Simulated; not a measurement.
Reactions of C$_{2}$H$_{5}$BCl$_{2}$O, SMILES `CCOB(Cl)Cl`.

Gas-phase electronic energies from the program, PBE0-D4/def2-TZVP geometries. CCSD(T)/CBS is the MP2 limit (def2-TZVPP, def2-QZVPP) plus CCSD(T) − MP2 in def2-TZVPP, frozen cores. This one scheme is used for every species. Functionals use def2-TZVPP. Triplets are unrestricted, without spin–orbit coupling. One conformer a species, not always the lowest.

```json
{"reaction": "`CCOB(Cl)Cl` + `F[SiH](F)F` → `F[Si](F)(F)B(Cl)Cl` + ethanol", "CCSD/CBS(def2) (eV)": "1.74", "PBE0-D4 (eV)": "1.61"}
{"reaction": "`CCOB(Cl)Cl` + `N[SiH2]CCl` → `CCOBCl` + `N[SiH2]C(Cl)Cl`", "CCSD/CBS(def2) (eV)": "1.51", "PBE0-D4 (eV)": "1.53"}
{"reaction": "`CCOB(Cl)Cl` + `ClBCl` → `ClB(Cl)B(Cl)Cl` + ethanol", "CCSD/CBS(def2) (eV)": "1.58", "PBE0-D4 (eV)": "1.50"}
{"reaction": "`CCOB(Cl)Cl` → `COB(Cl)Cl` + `[CH2]` (triplet)", "CCSD/CBS(def2) (eV)": "4.56", "PBE0-D4 (eV)": "4.64"}
{"reaction": "`CCOB(Cl)Cl` + `CNBCl` → `CNB(Cl)Cl` + `CCOBCl`", "CCSD/CBS(def2) (eV)": "0.03", "PBE0-D4 (eV)": "0.03"}
```

Question: Give the CCSD(T)/CBS values in the same order. (An estimate is asked.)

Answer: the program gave: 1.73, 1.50, 1.57, 4.68, 0.03 eV.

Largest T1 diagnostic: 0.013, for `ClB(Cl)B(Cl)Cl`.

Wall-clock times of runs on species here: CCSD(T)/def2-TZVPP single point (13 runs), 1 s to 4.1 min each. They ran on 2 to 4 threads of various AMD EPYC, Arm Neoverse and Intel Xeon processors (where recorded), plus one NVIDIA H100 GPU for one of the runs. Some shared hosts and GPUs; development build.
